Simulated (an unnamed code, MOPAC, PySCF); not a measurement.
Conformational energy of C5H8GeO, SMILES [GeH3][CH2]c1ccco1. Scanned: dihedral Ge1–C2–C3–O7; all other coordinates were relaxed at B3LYP-D3(BJ)/def2-SVP. Points at φ and −φ are mirror images. Heavy atoms are numbered in the order of the SMILES [GeH3][CH2]c1ccco1, hydrogens after them in the order of the atoms that carry them; the mirror image has the same energies with the sign of each dihedral reversed.

Methods: RKS-B3LYP/3-21G = restricted B3LYP/3-21G, density fitting // B3LYP-D3(BJ)/def2-SVP (PySCF); PM7, restricted, heats of formation // B3LYP-D3(BJ)/def2-SVP (MOPAC); AM1, restricted, heats of formation // B3LYP-D3(BJ)/def2-SVP (MOPAC); CCSD(T)/cc-pVDZ = CCSD(T) on RHF/cc-pVDZ, cores with 3d frozen // B3LYP-D3(BJ)/def2-SVP (unnamed code).

Energies relative to the lowest point of each profile, in mEh; the last columns give the difference from CCSD(T):

```csv
φ / °,RKS-B3LYP/3-21G,PM7,AM1,CCSD(T)/cc-pVDZ,RKS-B3LYP/3-21G − CCSD(T)/cc-pVDZ,PM7 − CCSD(T)/cc-pVDZ,AM1 − CCSD(T)/cc-pVDZ
-165,3.4,1.1,1.6,1.4,2.0,-0.3,0.2
-135,3.3,0.6,0.8,1.3,2.0,-0.7,-0.5
-105,3.0,0.0,0.0,1.0,2.1,-1.0,-1.0
-75,1.9,0.2,0.2,0.1,1.9,0.1,0.1
-45,0.3,1.0,1.8,0.0,0.3,1.0,1.8
-15,0.0,1.7,3.3,1.1,-1.1,0.6,2.2
15,0.0,1.7,3.3,1.1,-1.1,0.6,2.2
45,0.3,1.0,1.8,0.0,0.3,1.0,1.8
75,1.9,0.2,0.2,0.1,1.9,0.1,0.1
105,3.0,0.0,0.0,1.0,2.1,-1.0,-1.0
135,3.3,0.6,0.8,1.3,2.0,-0.7,-0.5
165,3.4,1.1,1.6,1.4,2.0,-0.3,0.2
```

RKS-B3LYP/3-21G is furthest from CCSD(T)/cc-pVDZ at -105 (2.1 mEh, above); its mean absolute difference over the points is 1.5 mEh.

PM7 is furthest from CCSD(T)/cc-pVDZ at -45 (1.0 mEh, above); its mean absolute difference over the points is 0.6 mEh.

AM1 is furthest from CCSD(T)/cc-pVDZ at -15 (2.2 mEh, above); its mean absolute difference over the points is 1.0 mEh.
